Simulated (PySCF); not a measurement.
Al(F)3(OH2) (AlF₃H₂O), SMILES O.[F][Al]([F])[F] (of its parts, which are bonded in the computed structure), neutral, multiplicity 1. Atoms are numbered in the order given.

```xyz
7

Al     0.2420     0.1331     0.0000
F      1.6308    -0.7946     0.0000
F     -0.2084     0.8844    -1.4369
F     -0.2084     0.8844     1.4369
O     -1.3002    -1.0987     0.0000
H     -1.8347    -0.8538     0.7854
H     -1.8347    -0.8538    -0.7854
```
Charge 0, spin multiplicity 1.

Coordinates come from a PBE-D3(BJ)/def2-SVP optimisation.

Level of theory: PBE0/def2-TZVP in PySCF.

Isolated molecule, no solvent.

```yaml
total_energy: -618.35777 hartree
point_group: Cs
highest_occupied_level: -10.73 eV
lowest_empty_level: -0.91 eV
orbital_gap: 9.82 eV
dipole_moment: 4.91 D
quadrupole, principal values (traceless, Buckingham form, about the centre of nuclear charge): -8.75, -5.38, 14.12 D·Å
mean_static_polarisability: 25.5 bohr³ (3.77 Å³)
polarisability_principal_values: 24.0, 25.9, 26.5 bohr³
```
